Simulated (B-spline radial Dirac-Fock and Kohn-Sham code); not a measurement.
**What relativity does to the binding energies of Og**

System: neutral oganesson in the configuration [Rn] 5f14 6d10 7s2 7p6 (predicted ground configuration).

Both columns are ΔSCF binding energies of the configuration average from a radial atomic solver: non-relativistic Hartree-Fock with a point nucleus, and Dirac-Fock with a finite nucleus and the Coulomb interaction alone, averaged over the two j levels with weights 2j+1.

| shell | Hartree-Fock (eV) | Dirac-Fock (eV) | shift (eV) | shift (%) |
| --- | --- | --- | --- | --- |
| 1s | 169229.7 | 222588.9 | +53359.20 | +31.53 |
| 2s | 31084.1 | 46687.2 | +15603.12 | +50.20 |
| 2p | 30280.8 | 35826.0 | +5545.16 | +18.31 |
| 3s | 8627.4 | 12772.5 | +4145.07 | +48.05 |
| 3p | 8214.8 | 9825.8 | +1610.98 | +19.61 |
| 3d | 7451.2 | 7410.4 | -40.74 | -0.55 |
| 4s | 2573.1 | 3809.8 | +1236.65 | +48.06 |
| 4p | 2365.3 | 2833.7 | +468.39 | +19.80 |
| 4d | 1976.9 | 1955.8 | -21.16 | -1.07 |
| 4f | 1428.4 | 1303.6 | -124.88 | -8.74 |
| 5s | 708.7 | 1071.9 | +363.21 | +51.25 |
| 5p | 613.1 | 736.7 | +123.56 | +20.15 |
| 5d | 438.0 | 417.3 | -20.67 | -4.72 |
| 5f | 205.0 | 162.5 | -42.49 | -20.72 |
| 6s | 151.9 | 238.7 | +86.81 | +57.15 |
| 6p | 115.0 | 136.1 | +21.16 | +18.40 |
| 6d | 51.69 | 40.46 | -11.23 | -21.73 |
| 7s | 20.36 | 33.86 | +13.50 | +66.30 |
| 7p | 10.15 | 11.48 | +1.32 | +13.03 |

Relativity binds 1s, 2s, 2p, 3s, 3p, 4s, 4p, 5s, 5p, 6s, 6p, 7s, 7p more strongly, among those listed most of all 7s in relative terms, and 3d, 4d, 4f, 5d, 5f, 6d more weakly, because the contracted s and p shells screen the nucleus better.

Values without a named source are computed, but for edge energies of neutral atoms, which are taken from tables.
